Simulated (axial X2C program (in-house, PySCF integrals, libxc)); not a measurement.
# Spin–orbit effects down a group: molecules with Li, MP2

All values come from calculations with an in-house relativistic program for diatomic molecules, spin-free (one-electron X2C) or two-component (2c: spin–orbit coupling with atomic mean-field Coulomb and Gaunt terms, which also bring small scalar terms), in Dyall basis sets with cores contracted in-house; open shells are unrestricted.

Basis sets: At dyall-cv3z, Br dyall-v3z, F dyall-av3z, I dyall-cv3z, Li dyall-cv3z, Li dyall-v3z. Frozen shells (counts by l): LiF F 1s, Li 1s, 8 electrons correlated; LiBr Br 3s2p1d, Li 1s, 8 electrons correlated; LiI I 4s3p2d, Li 1s, 8 electrons correlated; LiAt At 5s4p3d1f, Li 1s, 8 electrons correlated. Where the outer core of a metal is frozen, bonds come out longer and ionisation energies lower.

```
molecule  spin-free state  Re (Å)  ωe (cm⁻¹)  De (eV)  2c state  Re 2c (Å)  ωe 2c (cm⁻¹)  De 2c (eV)
     LiF   M_S = 0, Λ = 0   1.586      879.3     6.13     Ω = 0      1.587         879.2        6.12
    LiBr   M_S = 0, Λ = 0   2.194      553.6     4.25     Ω = 0      2.195         553.1        4.11
     LiI   M_S = 0, Λ = 0   2.422      487.3     3.68     Ω = 0      2.424         485.5        3.40
    LiAt   M_S = 0, Λ = 0   2.508      457.3     3.34     Ω = 0      2.524         442.5        2.58
```

**Question.** Work out the shifts from the spin-free to the two-component result.

**Answer.** 

| molecule | 2c state | ΔRe (Å) | Δωe (cm⁻¹) | ΔDe (eV) |
| --- | --- | --- | --- | --- |
| LiF | Ω = 0 | 0.001 | -0.1 | -0.01 |
| LiBr | Ω = 0 | 0.001 | -0.5 | -0.14 |
| LiI | Ω = 0 | 0.002 | -1.8 | -0.28 |
| LiAt | Ω = 0 | 0.016 | -14.8 | -0.76 |

Shifts of one unit in the last digit are rounding.

Each entry is the lowest single determinant of a limited PBE0 search at one distance. De goes to single-determinant-based atoms at the same level (for ions the charge split of lowest energy) and is withheld (n/a) where an atom does not fit its ground term or J level. Main or longest-lived isotopes.

Cost: 8 timed runs behind this (inputs of 2 atoms) took 0.77 to 8.6 s of wall time each (median 2.6 s), on one thread of Arm Neoverse N1 or Arm Neoverse V1 (where recorded). Some hosts were shared with other jobs, which can slow a run.
